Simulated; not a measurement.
`C[Se][Ga]([F])[F]` + H₂S → `[F][Ga]([F])[SH]` + `C[SeH]` at 298.15 K and 1 bar (ligand exchange at a Ga–Se bond).

Calculated with an electronic-structure code (gas phase, PBE0-D4/def2-TZVP geometries, no zero-point term in ΔE). CBS: MP2 limit from def2 TZ/QZ plus the TZ coupled-cluster correction, frozen cores. This one scheme is used for every species. For Ga, Se outer-core shells are correlated without core-valence functions, which leaves a few kJ/mol of doubt a bond. Scalar relativity is left out up to krypton. Each species was taken in one conformer, which may not be the lowest.

| species | CCSD(T)/CBS energy (Eh) | H − E (kJ/mol) | S (J/(mol·K)) |
| --- | --- | --- | --- |
| `C[Se][Ga]([F])[F]` | -4564.21286 | 134.7 | 398.4 |
| H₂S | -398.97279 | 49.9 | 205.7 |
| `[F][Ga]([F])[SH]` | -2522.02273 | 53.7 | 328.4 |
| `C[SeH]` | -2441.15625 | 129.5 | 267.5 |

H − E and S are ideal-gas, rigid-rotor, harmonic terms from PBE0-D4/def2-TZVP, for one conformer and one mirror image of each species. 1 Eh = 2625.50 kJ/mol, R = 8.31446 J/(mol·K).

Q: By hand: ΔE, ΔH, ΔS and ΔG.

A: ΔE = (-2522.02273) + (-2441.15625) − (-4564.21286) − (-398.97279) = 0.00667 Eh = 17.5 kJ/mol. Δ(H − E) = 53.7 + 129.5 − 134.7 − 49.9 = -1.4, so ΔH = 16.1 kJ/mol. ΔS = 328.4 + 267.5 − 398.4 − 205.7 = -8.2 J/(mol·K). ΔG = 16.1 − 298.15 × (-8.2)/1000 = 18.5 kJ/mol.

Q: By hand: the equilibrium constant, and the temperature at which ΔG would vanish if ΔH and ΔS stayed fixed.

A: log₁₀ K = −ΔG/(RT ln 10) = -3.2. ΔH and −TΔS have one sign here, so there is no such temperature.

The number of gas molecules stays the same, so ΔS is small and ΔH decides. A doubt of 5 kJ/mol in ΔE shifts log₁₀ K by 0.9 here. Other conformers and mirror images would add mixing entropy, several J/(mol·K) or more a flexible species. Modes under 60 cm⁻¹, often nearly free rotors, make the harmonic entropy too high. These are equilibria of isolated gas molecules and say nothing of rates. Largest T1 diagnostic: 0.014 (customary marks: 0.02 for closed shells, 0.045 for open ones).

ΔS is within the doubt of such terms, so its sign, and with it that verdict, could turn.

Wall-clock times of runs on species here (3 to 8 atoms): PBE0-D4/def2-TZVP relaxation (4 runs), 0.6 to 43 s each; PBE0-D4/def2-TZVP vibrational analysis (4 runs), 2.9 s to 3 min each. They ran on 2 to 4 threads of Arm Neoverse V1 (where recorded). Some hosts were shared, and the program was a development build.
